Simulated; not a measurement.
Reactions of C$_{5}$H$_{12}$S, SMILES `CCSC(C)C`.

Gas-phase electronic energies from the program, PBE0-D4/def2-TZVP geometries. CCSD(T)/CBS adds triple-zeta CCSD(T) − MP2 to the extrapolated MP2 energy (def2 sets, frozen cores). This one scheme is used for every species. DFT in def2-TZVPP. def2 core potentials past Kr. For Cd, Ge outer-core shells are correlated without core-valence functions, which leaves a few kJ/mol of doubt a bond. Scalar relativity is left out up to krypton. Each species was taken in one conformer, which may not be the lowest.

```json
{"reaction": "`CCSC(C)C` + `BO` → `BOC(C)C` + `CCS`", "ωB97M-V (eV)": "0.19", "CCSD(T)/CBS(def2) (eV)": "0.24"}
{"reaction": "`CCSC(C)C` + `B1CN1` → `CCN1BC1` + `CC(C)S`", "ωB97M-V (eV)": "-0.01", "CCSD(T)/CBS(def2) (eV)": "0.00"}
{"reaction": "`CCSC(C)C` + `[OH][Cd][OH]` → `CC(C)[O][Cd][OH]` + `CCS`", "ωB97M-V (eV)": "0.30", "CCSD(T)/CBS(def2) (eV)": "0.36"}
{"reaction": "`CCSC(C)C` + `NB(F)S` → `CNB(F)S` + `CSC(C)C`", "ωB97M-V (eV)": "0.35", "CCSD(T)/CBS(def2) (eV)": "0.36"}
{"reaction": "`CCSC(C)C` + `[CH3][GeH]([OH])[F]` → `CC[O][GeH]([CH3])[F]` + `CC(C)S`", "ωB97M-V (eV)": "0.35", "CCSD(T)/CBS(def2) (eV)": "0.38"}
{"reaction": "`CCSC(C)C` + `C[O][GeH]([NH2])[Cl]` → `C[NH][GeH]([Cl])[O]C` + `CSC(C)C`", "ωB97M-V (eV)": "0.39", "CCSD(T)/CBS(def2) (eV)": "0.41"}
{"reaction": "`CCSC(C)C` + `NC([SiH3])S` → `CNC([SiH3])S` + `CCSCC`", "ωB97M-V (eV)": "0.31", "CCSD(T)/CBS(def2) (eV)": "0.33"}
```

Largest T1 diagnostic: 0.017, for `[OH][Cd][OH]`.

Wall-clock times of runs on species here (5 to 18 atoms): PBE0-D4/def2-TZVPP single point (19 runs), 0.5 to 10 s each on 2 to 4 threads, plus one NVIDIA H100 GPU for 4 of the runs; PBE0-D4/def2-TZVP vibrational analysis (10 runs), 11 s to 4.4 min each on 2 to 4 threads, plus one NVIDIA H100 GPU for one of the runs. They ran on various AMD EPYC, Arm Neoverse and Intel Xeon processors (where recorded). Some hosts and some GPUs were shared, so the times are rough. The program was a development build.
